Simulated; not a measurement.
Candidate structures and what became of them. F2H2O2Si, drawn as O[Si](O)(F)F. Multiplicity 1 throughout.

Each start was first relaxed at a cheaper level, as named. Atoms are numbered as in the pre-relaxed start A:

```xyz
7

O     -0.5850     1.3601    -0.3876
Si     0.1682    -0.0189     0.0351
O     -0.9666    -1.1849     0.0587
F      0.8924     0.1581     1.4535
F      1.3430    -0.4102    -0.9819
H     -0.1836     2.1912    -0.0935
H     -0.6682    -2.0953    -0.0845
```
Charge 0, spin multiplicity 1.

Level of theory: frozen-core MP2/def2-TZVP, restricted.

```
                                                                                                start                                                                                                                                                                   first stationary point  final structure  point group; torsions H6-O1-Si2-F4, F4-Si2-O3-H7 (°)  ΔE (kcal/mol)
-  --------------------------------------------------------------------------------------------------  ---------------------------------------------------------------------------------------------------------------------------------------------------------------------------------------  ---------------  ----------------------------------------------------  -------------
A   torsions set: H6-O1-Si2-F4 = 0 deg, F4-Si2-O3-H7 = -60 deg; pre-relaxed with PBE-D3(BJ)/def2-TZVP                                                                                                                                                                                  minimum       same bonds                                           C2; 35, -81            0.3
B                        flat 2D drawing taken as the geometry; pre-relaxed with PBE-D3(BJ)/def2-TZVP  first-order saddle (C2v; mode on H/O/F; against the end: F–Si 1.61/1.66 against 1.58/1.59 Å; sorted bond angles differing by up to 74°; F–Si–O–H torsions 0/180° against 43/74/84/161°)       same bonds                                           C1; 74, 161            0.0
C  torsions set: H6-O1-Si2-F4 = 60 deg, F4-Si2-O3-H7 = -60 deg; pre-relaxed with PBE-D3(BJ)/def2-TZVP                                                                         first-order saddle (C2v; mode on H; against the end: another conformation, F–Si–O–H torsions 58° against 35/81°)       same bonds                                           C2; 35, -81            0.3
D                          force-field geometry of the drawing; pre-relaxed with PBE-D3(BJ)/def2-TZVP                                                                                                                                                                                  minimum       same bonds                                           C2; 176, 58            0.4
```

A symmetric start tends to keep its symmetry and may stop on a saddle point; such points were followed down their imaginary modes. ΔE is the electronic energy of the final structure above the lowest one found. Bonds are judged by distance (1.2 times the sum of covalent radii, 1.32 for bridging hydrogen, 1.5 where pieces are held stiffly; atoms across a flat four-ring of two O, N, S or halogen bridges, and doubly bridged s-block atoms, are not joined). These are local relaxations, not a global search.
